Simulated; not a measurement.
Consider the ligand exchange at a Ge–C bond: `[GeH3][c]1ccccc1` + NH₃ → `[NH2][GeH3]` + `c1ccccc1`.

Computed with an electronic-structure code on PBE0-D4/def2-TZVP structures; ΔE is electronic, products minus reactants. CBS: MP2 limit from def2 TZ/QZ plus the TZ coupled-cluster correction, frozen cores. This one scheme is used for every species. Functionals use def2-TZVPP. HSE06 is defined as in plane-wave codes. For Ge outer-core shells are correlated without core-valence functions, which leaves a few kJ/mol of doubt a bond. Scalar relativity is left out up to krypton.

`[GeH3][c]1ccccc1`:

Z-matrix (Å, degrees):
```
Ge
C 1 1.945
H 1 1.540 2 110.8
H 1 1.538 2 109.6 3 -119.7
H 1 1.538 2 109.6 3 119.7
C 2 1.393 1 120.7 3 -89.9
C 2 1.393 1 120.7 3 89.3
C 6 1.387 2 120.8 1 179.0
H 6 1.086 2 120.1 1 -1.3
C 7 1.387 2 120.8 1 -179.0
H 7 1.086 2 120.1 1 1.3
C 8 1.387 6 120.0 2 0.1
H 8 1.084 6 119.9 2 179.9
H 10 1.084 7 119.9 2 -179.9
H 12 1.084 8 120.1 6 179.9
```

NH₃:

Z-matrix (Å, degrees):
```
N
H 1 1.013
H 1 1.013 2 107.1
H 1 1.013 2 107.1 3 -114.5
```

`[NH2][GeH3]`:

```xyz
7

N     0.537   -0.963   -0.366
Ge   -0.155    0.642    0.219
H     0.387   -1.728    0.278
H     0.192   -1.246   -1.273
H     0.202    1.693   -0.843
H    -1.688    0.643    0.426
H     0.525    0.959    1.560
```

`c1ccccc1`:

```xyz
12

C    -0.216   -1.287   -0.471
C    -1.293   -0.494   -0.100
C    -1.076    0.793    0.371
C     0.216    1.287    0.471
C     1.293    0.494    0.100
C     1.076   -0.793   -0.371
H    -0.385   -2.293   -0.840
H    -2.303   -0.880   -0.178
H    -1.917    1.413    0.661
H     0.385    2.293    0.840
H     2.303    0.880    0.178
H     1.917   -1.413   -0.661
```

```
   level  ΔE (eV)
HSE06-D4    -0.10
    PBE0    -0.15
```

Task: What does CCSD(T)/CBS give? (Estimate.)

Result: the program gave: -0.08 eV. The listed levels differ from it by -0.02, -0.07 eV.

Largest T1 diagnostic among the species: 0.011.

Leaving LDA and LC-ωPBE aside and taking each functional with its dispersion term where it has one, the values, not all of them listed here, spread over 0.09 eV, from CAM-B3LYP-D4 to revPBE-D4. LDA lies +0.04 eV from PBE without D4. At CCSD(T), def2-SVP lies −0.06 eV from the extrapolated value and def2-TZVPP −0.00 eV.

CCSD(T)/CBS has its own doubt, a few kJ/mol and more with outer-core shells, so smaller differences from it don't rank the levels.

Wall times of runs on species here (4 to 15 atoms): HSE06-D4/def2-TZVPP single point, 1.6 s on 2 threads; PBE0-D4/def2-TZVPP single point (4 runs), 0.46 to 8 s each on 2 to 4 threads, plus one NVIDIA H100 GPU for one of the runs; CCSD(T)/def2-SVP single point (4 runs), 0.51 to 11 s each on 2 to 4 threads, plus one NVIDIA H100 GPU for one of the runs; PBE0-D4/def2-TZVP vibrational analysis (3 runs), 7.5 s to 3.5 min each on 2 threads, plus one NVIDIA H100 GPU for one of the runs. They ran on AMD EPYC 7R13 or Arm Neoverse V1 (where recorded). Some hosts and some GPUs were shared, so the times are rough. The program was a development build.
